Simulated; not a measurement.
Total energies of Fe(mmp)2 (C10H22FeO4) from the program at LC-ωPBE/def2-TZVP, gas phase (1 Eh = 27.2114 eV = 2625.5 kJ/mol). The reference geometry is relaxed at r2SCAN-D4/def2-SVP.

```tsv
state	geometry	energy (Eh)
charge 0 quintet	reference	-1958.63961
charge 1 sextet	reference	-1958.37079
charge -1 quartet	reference	-1958.60923
charge 0 singlet	relaxed at r2SCAN-D4/def2-SVP	-1958.57927
charge 0 triplet	relaxed at r2SCAN-D4/def2-SVP	-1958.62344
free Fe atom (quintet)	–	-1263.45100
free O atom (triplet)	–	-75.04943
free C atom (triplet)	–	-37.82224
free H atom (doublet)	–	-0.50601
```

LC-ωPBE has ω = 0.4 bohr⁻¹. Single mean-field runs in def2-TZVP are fitted with def2-universal-jkfit.

Other spin states of the ions weren't run at this level and may lie lower.

(1) Work out the vertical ionisation energy to the sextet.

(2) Work out the vertical electron affinity, to the quartet.

(3) Give the fundamental gap IE − EA, the Mulliken electronegativity (IE + EA)/2 and the hardness (IE − EA)/2.

(4) Which of the charge 0 states is lowest, and how far above it are the others?

(5) What is the binding energy per atom against free atoms?

(1) E(charge 1 sextet) − E(charge 0 quintet) = -1958.37079 − (-1958.63961) = 0.26882 Eh = 7.31 eV. For comparison, −ε of the highest occupied level of the spin that leaves is 8.41 eV at this level, 1.10 eV more.

(2) E(charge 0 quintet) − E(charge -1 quartet) = -1958.63961 − (-1958.60923) = -0.03038 Eh = -0.83 eV; negative, so the extra electron isn't bound. The basis lacks diffuse functions, which makes affinities too small.

(3) From the values in Eh: IE − EA = 0.26882 − (-0.03038) = 0.29920 Eh = 8.14 eV; (IE + EA)/2 = 3.24 eV; (IE − EA)/2 = 4.07 eV.

(4) The quintet. singlet: -1958.57927 − (-1958.63961) = 0.06034 Eh = 158.4 kJ/mol; triplet: -1958.62344 − (-1958.63961) = 0.01617 Eh = 42.5 kJ/mol.

(5) Atoms: 1 × (-1263.45100) + 4 × (-75.04943) + 10 × (-37.82224) + 22 × (-0.50601) = -1953.00334 Eh. Binding: -1953.00334 − (-1958.63961) = 5.63627 Eh = 153.37 eV, or 4.15 eV for each of 37 atoms (no zero-point energy, no counterpoise term).

A triplet lies near this restricted singlet, and broken spin symmetry wasn't tried.

Cost: 5 timed runs behind this (LC-wPBE/def2-TZVP single point; inputs of 37 atoms) needed 14 to 20 s of wall time each (median 16 s), on one NVIDIA H100 GPU, with 2 threads of AMD EPYC 7R13. Launch command: `dft run in.yaml --threads 2 --pin off --events-out ev --progress --plain --max-ram 32768MiB --backend cuda --devices 0, --max-vram 18GiB`. The hosts and some GPUs were shared, so the times are rough. The program was a development build.
